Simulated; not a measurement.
Es95+, 4 electrons, occupied as [He] 2s2.

Method: scalar-relativistic Kohn-Sham, LB94 model potential, spin-polarised, spherical densities, finite nucleus; Fermi nuclear charge, rms radius 5.85 fm (estimated from 0.836 A^(1/3) + 0.57 fm); computed with a radial shooting solver on a logarithmic mesh with Libxc functionals.

Energy parts (hartree):
part                   energy
kinetic            20226.6117
electron-nucleus  -34793.2002
Hartree              301.4202
(The LB94 potential has no energy functional, so no total or exchange-correlation energy is given.)

Orbitals (lengths in bohr, moments of r in powers of bohr; r(max) is where P^2 peaks):
orbital,occ.,eigenvalue (hartree),<r^2>,<r^4>,r(max),<r>
1s,2,-5640.581,0.0002092,1.281e-07,0.007049,0.01214
2s,2,-1435.803,0.002919,0.00001484,0.04205,0.04950

The highest occupied level is 2s at -39070 eV. The density falls to 0.001 e/bohr^3 at r = 0.21 bohr. Summed over all electrons, <r^2> = 0.006256 bohr^2, which gives a Langevin (diamagnetic) susceptibility term of -0.00495 x 10^-6 cm^3/mol. For comparison, the ionisation energy in NIST's Atomic Spectra Database is 38900 eV (theoretical). In exact Kohn-Sham theory the highest level is minus the ionisation energy, but local and semilocal functionals leave it too shallow, through self-interaction and a potential that decays too fast; potentials with the right tail come closer. The electron density at the nucleus is 1.219e+07 e/bohr^3 (large components only).

Beside tabulated values, note that scalar-relativistic runs lack spin-orbit coupling.

Run time: the run behind this needed 0.08 s on one thread (processor not recorded).
